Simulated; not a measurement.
Polarisability of the helium ion He+, 1s1, at imaginary frequency. Method: scalar-relativistic Kohn-Sham, LB94 model potential, spin-polarised, spherical densities, finite nucleus; open shells are filled with parallel spins first; Gaussian nuclear charge, rms radius 1.6755 fm; computed with a radial shooting solver on a logarithmic mesh with Libxc functionals. Response by self-consistent Sternheimer equations with the Hartree and adiabatic LDA kernel, the relativistic mass of each level held fixed and spin-orbit coupling left out.

| w (hartree) | alpha1(iw) (bohr^3) | alpha2(iw) (bohr^5) |
|---|---|---|
| 0.00266 | 0.3057 | 0.2750 |
| 0.0143 | 0.3056 | 0.2750 |
| 0.0360 | 0.3055 | 0.2749 |
| 0.0697 | 0.3051 | 0.2747 |
| 0.118 | 0.3039 | 0.2741 |
| 0.186 | 0.3014 | 0.2728 |
| 0.280 | 0.2962 | 0.2700 |
| 0.413 | 0.2859 | 0.2645 |
| 0.605 | 0.2664 | 0.2535 |
| 0.892 | 0.2323 | 0.2326 |
| 1.35 | 0.1798 | 0.1957 |
| 2.12 | 0.1149 | 0.1400 |
| 3.59 | 0.05563 | 0.07624 |
| 6.94 | 0.01823 | 0.02719 |
| 17.5 | 0.003153 | 0.004879 |

Static values: alpha1 = 0.3057 bohr^3 (0.04529 angstrom^3; uncoupled 0.3037), alpha2 = 0.2750 bohr^5, alpha3 = 0.6219 bohr^7. C6 = 0.1143, C8 = 0.5874, triple-dipole C9 = 0.02583 atomic units. One-pole (London) frequency 4 C6 / (3 alpha1^2) = 1.631 hartree, against 1.860 for minus the highest occupied eigenvalue.

Timing: the calculation behind this took 0.1 s of wall time on one thread (processor not recorded).
